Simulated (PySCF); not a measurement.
Al(H)2(F)(NH3) (AlFH5N), SMILES N.[F][AlH2] (of its parts, which are bonded in the computed structure), neutral, multiplicity 1.

Geometry: B3LYP-D3(BJ)/def2-TZVP.

All values below come from B3LYP-D3(BJ)/def2-TZVP run with PySCF.

Frequencies are harmonic and unscaled.

```csv
mode,ν (cm⁻¹),IR (km/mol),moving atoms (share of kinetic energy)
1,69,0.0,H 95 %
2,170,10.0,"F 42 %, H 22 %, N 21 %, Al 16 %"
3,378,5.0,H 97 %
4,418,10.5,"N 51 %, Al 33 %, H 16 %"
5,548,65.0,H 86 %
6,605,72.0,"H 78 %, N 12 %"
7,724,104.8,"H 79 %, N 14 %"
8,725,102.3,"H 52 %, F 35 %, Al 11 %"
9,754,221.5,"H 74 %, F 14 %, Al 11 %"
10,823,327.9,"H 59 %, Al 27 %, F 12 %"
11,1260,189.1,"H 84 %, N 16 %"
12,1650,25.1,H 95 %
13,1657,30.0,H 95 %
14,1889,367.0,H 95 %
15,1901,112.3,H 98 %
16,3448,9.8,H 98 %
17,3552,40.7,"H 92 %, N 8 %"
18,3559,38.3,"H 92 %, N 8 %"
```
